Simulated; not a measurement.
Reactions of `CC(F)[SiH3]`.

Gas-phase electronic energies from the program, PBE0-D4/def2-TZVP geometries. CBS: MP2 limit from def2 TZ/QZ plus the TZ coupled-cluster correction, frozen cores. This one scheme is used for every species. Functionals use def2-TZVPP. B3LYP here is the variant with VWN-RPA as its local correlation; programs differ in this. Triplets are unrestricted, without spin–orbit coupling. For Br outer-core shells are correlated without core-valence functions, which leaves a few kJ/mol of doubt a bond. Scalar relativity is left out up to krypton. Each species was taken in one conformer, which may not be the lowest.

```
                                                           reaction  CCSD(T)/CBS(def2) (kJ/mol)
                                        `CC(F)[SiH3]` → `CC[SiH2]F`                        -232
                                   `CC(F)[SiH3]` → `CCF` + `[SiH2]`                           ?
                                `CC(F)[SiH3]` → `C[SiH3]` + `[CH]F`                         349
`CC(F)[SiH3]` + `N[SiH]([SiH3])S` → `CS[SiH](N)[SiH3]` + `FC[SiH3]`                           ?
                     `CC(F)[SiH3]` → `FC[SiH3]` + `[CH2]` (triplet)                         449
    `CC(F)[SiH3]` + `CO[SiH](O)Br` → `O[SiH](Br)O[SiH3]` + `CC(C)F`                        -204
```

**Question.** Fill in the missing values. (Estimate.)

**Answer.** Computed: `CC(F)[SiH3]` → `CCF` + `[SiH2]`: +210.6 kJ/mol; `CC(F)[SiH3]` + `N[SiH]([SiH3])S` → `CS[SiH](N)[SiH3]` + `FC[SiH3]`: +22.8 kJ/mol.

Largest T1 diagnostic: 0.018, for `[CH]F`.

Wall times of runs on species here (3 to 14 atoms): PBE0-D4/def2-TZVPP single point (13 runs), 0.25 to 5.5 s each on 2 to 4 threads, plus one NVIDIA H100 GPU for one of the runs; PBE0-D4/def2-TZVP vibrational analysis (11 runs), 0.9 s to 3.2 min each on 2 to 4 threads, plus one NVIDIA H100 GPU for one of the runs. They ran on various AMD EPYC, Arm Neoverse and Intel Xeon processors (where recorded). Some hosts and some GPUs were shared, so the times are rough. The program was a development build.
